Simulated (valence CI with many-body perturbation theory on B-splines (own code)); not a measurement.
**E1 line list for Th VIII**

Computed by relativistic CI+MBPT: five valence electrons over a frozen Dirac-Fock core [Xe] 4f14 5d10, a basis of 11 s, 11 p, 10 d, 8 f, 5 g, 2 h functions for each j, with the one-electron correlation potential Σ1 (screened to all orders), the two-electron term Σ2, the three-electron term Σ3, Breit, model QED; selected single and double excitations, second order for the rest, scaled by the run's own slope (own B-spline code, finite nucleus).

No measured spectrum was set against this ion. As an estimate, levels hold to about 250 cm⁻¹ or 0.2 % of their energy and the worst to 1 %, as in measured heavy ions of charge 2 to 7; those with d or f electrons hold less well. Among the levels kept, up to 2300 cm⁻¹ of a level comes from second order outside the variational space, and about a tenth of that is noise between levels of different J, which matters for small intervals.

Lines 101 to 150 of 522 in falling wavelength, among levels below 407890 cm⁻¹, chosen from the strongest by gf and those to the six lowest levels. Wavelengths and rates use the calculated energies, so an error of 400 cm⁻¹ moves a line at 1038 Å by 0.42 % and its rate by three times that or more. Electric multipoles are in the length gauge, E1 and E2 with the static RPA response of the core. Weak lines are less certain than strong ones. Lines between different terms over intervals too small for the method are left out, as are lines whose strength nearly cancels. Where a level lies close to another of its J and parity, the split of strength between their lines is uncertain. The highest levels of a list are the least certain.

Levels are named by their leading jj configuration (3d3/2^4 stands for four electrons in 3d with j = 3/2), which in mixed levels can hold well under half, so a name can repeat and another be missing. Letters in brackets count levels of one name in rising energy.

| λ vac (Å) | Upper | Lower | A (s⁻¹) | S (a.u.) with core polarisation | S without |
| --- | --- | --- | --- | --- | --- |
| 1038 | (6s^2 6p1/2 6p3/2 6d5/2) J=5/2 [a] | (5f7/2 6s^2 6p1/2 6p3/2) J=7/2 [a] | 1.40e+08 | 4.64e-01 | 5.29e-01 |
| 1034 | (6s^2 6p1/2 6p3/2 6d3/2) J=3/2 [b] | (5f5/2 6s^2 6p1/2 6p3/2) J=3/2 [b] | 1.37e+08 | 2.98e-01 | 3.43e-01 |
| 1032 | (6s^2 6p3/2^2 6d5/2) J=7/2 | (5f5/2 6s^2 6p3/2^2) J=7/2 | 9.87e+07 | 4.29e-01 | 4.82e-01 |
| 1029 | (5f5/2 6s^2 6p1/2 6d5/2) J=5/2 | (5f5/2 5f7/2 6s^2 6p1/2) J=7/2 [a] | 1.35e+08 | 4.36e-01 | 4.89e-01 |
| 1028 | (6s^2 6p3/2^2 6d5/2) J=1/2 | (5f5/2 6s^2 6p3/2^2) J=3/2 | 2.52e+08 | 2.71e-01 | 3.03e-01 |
| 1027 | (6s^2 6p1/2 6p3/2 6d3/2) J=5/2 [b] | (5f5/2 6s^2 6p1/2 6p3/2) J=5/2 [b] | 1.08e+08 | 3.46e-01 | 4.03e-01 |
| 1025 | (6s^2 6p1/2 6p3/2 6d3/2) J=7/2 | (5f5/2 6s^2 6p1/2 6p3/2) J=7/2 [a] | 5.27e+07 | 2.24e-01 | 2.46e-01 |
| 1022 | (6s^2 6p1/2 6p3/2 6d5/2) J=1/2 | (5f7/2 6s^2 6p1/2 6p3/2) J=3/2 | 2.91e+08 | 3.07e-01 | 3.58e-01 |
| 1021 | (6s^2 6p3/2^2 6d5/2) J=9/2 | (5f7/2 6s^2 6p3/2^2) J=9/2 | 6.39e+07 | 3.36e-01 | 3.75e-01 |
| 1015 | (6s^2 6p3/2^2 6d3/2) J=7/2 | (5f5/2 6s^2 6p3/2^2) J=9/2 | 4.32e+08 | 1.78e+00 | 2.03e+00 |
| 1009 | (6s^2 6p3/2^2 6d3/2) J=3/2 | (5f5/2 6s^2 6p3/2^2) J=3/2 | 1.17e+08 | 2.38e-01 | 2.63e-01 |
| 1008 | (5f7/2 6s^2 6p1/2 6d3/2) J=9/2 [c] | (5f5/2 5f7/2 6s^2 6p1/2) J=9/2 [a] | 8.22e+07 | 4.15e-01 | 4.75e-01 |
| 1008 | (6s^2 6p1/2 6p3/2 6d5/2) J=9/2 | (5f7/2 6s^2 6p1/2 6p3/2) J=9/2 [b] | 5.35e+07 | 2.70e-01 | 3.08e-01 |
| 1005 | (6s^2 6p1/2 6p3/2 7p1/2) J=3/2 | (6s^2 6p1/2 6p3/2 6d5/2) J=5/2 [b] | 1.15e+08 | 2.31e-01 | 2.34e-01 |
| 998.5 | (6s^2 6p3/2^2 6d3/2) J=5/2 | (5f5/2 6s^2 6p3/2^2) J=7/2 | 2.74e+08 | 8.08e-01 | 8.99e-01 |
| 996.6 | (5f7/2 6s^2 6p1/2 6d3/2) J=9/2 [c] | (5f5/2 5f7/2 6s^2 6p1/2) J=11/2 [a] | 1.09e+08 | 5.34e-01 | 5.94e-01 |
| 996.4 | (5f5/2 6s^2 6p1/2 6d5/2) J=3/2 | (5f5/2^2 6s^2 6p1/2) J=5/2 | 9.23e+07 | 1.80e-01 | 1.94e-01 |
| 987.9 | (6s^2 6p1/2 6p3/2 6d3/2) J=3/2 [b] | (5f5/2 6s^2 6p1/2 6p3/2) J=5/2 [b] | 2.36e+08 | 4.48e-01 | 5.09e-01 |
| 987.4 | (6s^2 6p3/2^2 6d3/2) J=5/2 | (5f5/2 6s^2 6p3/2^2) J=5/2 [a] | 1.05e+08 | 2.98e-01 | 3.26e-01 |
| 986.6 | (6s^2 6p3/2^2 6d3/2) J=3/2 | (5f5/2 6s^2 6p3/2^2) J=5/2 [a] | 2.08e+08 | 3.94e-01 | 4.32e-01 |
| 984.8 | (6s^2 6p1/2^2 6d5/2) J=5/2 | (5f7/2 6s^2 6p1/2^2) J=7/2 | 5.09e+08 | 1.44e+00 | 1.63e+00 |
| 984.2 | (6s^2 6p3/2^2 6d5/2) J=3/2 | (5f5/2 6s^2 6p3/2^2) J=5/2 [b] | 3.47e+08 | 6.53e-01 | 7.45e-01 |
| 979.8 | (5f5/2 6s 6p1/2 6p3/2^2) J=3/2 [a] | (5f7/2 6s^2 6p3/2^2) J=5/2 | 1.55e+08 | 2.88e-01 | 3.24e-01 |
| 976.3 | (6s^2 6p1/2 6p3/2 6d5/2) J=7/2 [b] | (5f7/2 6s^2 6p1/2 6p3/2) J=9/2 [c] | 5.17e+08 | 1.90e+00 | 2.15e+00 |
| 970.7 | (6s^2 6p1/2 6p3/2 6d5/2) J=3/2 [c] | (5f7/2 6s^2 6p1/2 6p3/2) J=5/2 [b] | 3.58e+08 | 6.47e-01 | 7.32e-01 |
| 968.4 | (5f5/2 6s 6p1/2 6p3/2^2) J=3/2 [b] | (5f7/2 6s^2 6p3/2^2) J=5/2 | 1.36e+08 | 2.43e-01 | 2.78e-01 |
| 966.9 | (6s^2 6p1/2 6p3/2 6d5/2) J=3/2 [c] | (5f7/2 6s^2 6p1/2 6p3/2) J=3/2 | 1.09e+08 | 1.94e-01 | 2.28e-01 |
| 964.9 | (6s^2 6p1/2 6p3/2 6d5/2) J=5/2 [b] | (5f5/2 6s^2 6p1/2 6p3/2) J=7/2 [b] | 3.52e+08 | 9.36e-01 | 1.08e+00 |
| 959.6 | (6s^2 6p1/2 6p3/2 6d3/2) J=5/2 [b] | (5f7/2 6s^2 6p1/2 6p3/2) J=7/2 [a] | 3.52e+08 | 9.20e-01 | 1.04e+00 |
| 955.3 | (6s^2 6p3/2^2 6d5/2) J=5/2 [a] | (5f7/2 6s^2 6p3/2^2) J=7/2 [a] | 9.34e+07 | 2.41e-01 | 2.77e-01 |
| 943.8 | (6s^2 6p3/2^2 6d5/2) J=5/2 [b] | (5f7/2 6s^2 6p3/2^2) J=7/2 [b] | 1.39e+08 | 3.47e-01 | 3.91e-01 |
| 936.0 | (6s^2 6p3/2^2 6d5/2) J=5/2 [a] | (5f7/2 6s^2 6p3/2^2) J=5/2 | 7.64e+07 | 1.85e-01 | 2.04e-01 |
| 933.8 | (6s^2 6p1/2 6p3/2 7p1/2) J=1/2 | (6s^2 6p1/2 6p3/2 6d3/2) J=3/2 [b] | 2.30e+08 | 1.85e-01 | 1.89e-01 |
| 921.1 | (6s^2 6p1/2 6p3/2 6d5/2) J=7/2 [b] | (5f7/2 6s^2 6p1/2 6p3/2) J=7/2 [b] | 5.22e+07 | 1.61e-01 | 1.75e-01 |
| 920.6 | (6s^2 6p1/2 6p3/2 7p1/2) J=3/2 | (6s^2 6p1/2 6p3/2 6d3/2) J=1/2 [b] | 1.58e+08 | 2.43e-01 | 2.57e-01 |
| 917.0 | (6s^2 6p1/2 6p3/2 6d5/2) J=3/2 [b] | (5f7/2 6s^2 6p1/2 6p3/2) J=5/2 [a] | 1.64e+08 | 2.49e-01 | 2.72e-01 |
| 910.1 | (6s^2 6p1/2^2 6d5/2) J=5/2 | (5f5/2 6s^2 6p1/2^2) J=5/2 | 2.18e+07 | 4.87e-02 | 5.25e-02 |
| 895.5 | (6s^2 6p1/2 6p3/2 6d5/2) J=5/2 [c] | (5f5/2 6s^2 6p1/2 6p3/2) J=7/2 [b] | 2.21e+08 | 4.70e-01 | 5.32e-01 |
| 882.7 | (6s^2 6p1/2 6p3/2 7p1/2) J=3/2 | (6s^2 6p1/2 6p3/2 6d3/2) J=5/2 [b] | 3.73e+08 | 5.07e-01 | 5.17e-01 |
| 858.4 | (6s^2 6p3/2^2 6d5/2) J=5/2 [b] | (5f7/2 6s^2 6p3/2^2) J=7/2 [a] | 2.81e+08 | 5.26e-01 | 5.73e-01 |
| 823.4 | (6s 6p1/2^2 6p3/2^2) J=3/2 | (5f5/2 6s^2 6p1/2^2) J=5/2 | 1.21e+07 | 1.34e-02 | 1.04e-02 |
| 814.7 | (5f5/2^2 6s^2 6p1/2) J=1/2 | (6s^2 6p1/2^2 6d3/2) J=3/2 | 2.60e+08 | 1.39e-01 | 1.33e-01 |
| 808.0 | (5f5/2 6s 6p1/2^2 6p3/2) J=9/2 | (5f7/2 6s^2 6p1/2 6p3/2) J=11/2 | 7.00e+07 | 1.82e-01 | 2.42e-01 |
| 801.8 | (5f5/2 6s 6p1/2^2 6p3/2) J=7/2 [a] | (5f5/2 6s^2 6p1/2 6p3/2) J=5/2 [b] | 9.50e+07 | 1.93e-01 | 3.04e-01 |
| 797.7 | (5f5/2 6s 6p1/2^2 6p3/2) J=5/2 [a] | (5f7/2 6s^2 6p1/2 6p3/2) J=7/2 [b] | 1.12e+08 | 1.68e-01 | 2.17e-01 |
| 790.6 | (5f7/2 6s^2 6p1/2 6d3/2) J=9/2 [b] | (5f5/2 6s^2 6p3/2^2) J=7/2 | 6.05e+07 | 1.47e-01 | 2.30e-01 |
| 777.2 | (5f7/2 6s 6p1/2^2 6p3/2) J=11/2 | (5f7/2 6s^2 6p1/2 6p3/2) J=11/2 | 2.63e+08 | 7.32e-01 | 1.11e+00 |
| 775.8 | (5f7/2 6s 6p1/2 6p3/2^2) J=13/2 | (5f7/2 6s^2 6p3/2^2) J=11/2 | 1.40e+08 | 4.51e-01 | 7.41e-01 |
| 773.6 | (5f7/2 6s 6p1/2 6p3/2^2) J=7/2 | (5f5/2 6s^2 6p3/2^2) J=5/2 [a] | 8.69e+07 | 1.59e-01 | 2.47e-01 |
| 773.4 | (5f7/2 6s 6p1/2 6p3/2^2) J=11/2 [b] | (5f7/2 6s^2 6p3/2^2) J=9/2 | 1.16e+08 | 3.17e-01 | 5.18e-01 |

Time and hardware: the run behind this needed 16 min of wall time on one thread of Intel Xeon at 2.3 GHz. The host was shared with other jobs, which can slow a run.
